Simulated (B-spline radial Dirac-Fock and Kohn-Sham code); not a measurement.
# How the binding energies of Pa⁶⁹⁺ add up

System: protactinium as Pa⁶⁹⁺, configuration 1s2 2s2 2p6 3s2 3p6 3d4; nuclear rms radius 5.6995 fm (A = 231).

Calculated with a radial B-spline solver, using Dirac-Fock energy differences between relaxed states, corrected for Breit and QED terms. No correlation. Energies are counted from the vacuum level.

All terms are in eV, carry their sign (relaxation lowers the binding energy) and add up to the binding energy; ⟨r⟩ is the mean radius of the orbital in the initial state.

```
subshell  −ε (Koopmans)  relaxation    Gaunt  retardation      QED  binding energy  ⟨r⟩ (bohr)
       K       118769.5      -47.38  -511.61        49.17  -246.67        118013.0       0.014
      L1        26479.4      -13.51   -62.53         4.71   -41.18         26366.9       0.057
      L2        25724.5      -17.49  -102.33         8.93    -3.28         25610.3       0.046
      L3        22051.0      -13.51   -64.54        14.82    -5.57         21982.2       0.056
      M1        10085.7       -1.91   -15.04         1.42   -10.71         10059.4       0.143
      M2         9767.8       -2.44   -24.28         2.22    -1.32          9741.9       0.134
      M3         8826.9       -1.79   -15.57         3.98    -1.81          8811.7       0.150
    M4,5         8306.9       -2.47    -8.98         1.58     0.20          8297.3       0.132
```

For the deepest level, K (1s), the Breit terms make up -0.392 % of the binding energy, QED -0.209 % and orbital relaxation -0.040 %.

Spin-orbit splittings: 2p 3628.1 eV, 3p 930.2 eV.

Going to the tabulated ground configuration of the next ion removes an electron from M4,5 (3d), computed at 8297.3 eV. NIST lists 8410 ± 50 eV as the ionisation energy of this species (theoretical), +112.72 eV from the computed value. Where a p, d or f shell is open in either ion the computed value averages over both j values and all terms, while the table refers to the lowest levels; that difference holds spin-orbit splitting (largest in heavy or highly charged ions), term energies where several electrons share open shells, and correlation, and it can reach 10 % or more.
